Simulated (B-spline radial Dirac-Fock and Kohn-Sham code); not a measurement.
These are calculated numbers from a B-spline atomic structure program; the model is independent-particle rates on relativistic LDA orbitals of the hole state (multipoles up to L = 3, Coulomb Auger matrix elements, transition energies from Dirac-Fock). Free neutral atoms.

Question: Order these holes by fluorescence yield, smallest first.
A. Pa K (1s)
B. F K (1s)
C. Cd M4 (3d3/2)
D. Np M5 (3d5/2)
E. Cf L3 (2p3/2)

Answer: C (0.000265), B (0.0112), D (0.0469), E (0.494), A (0.977).
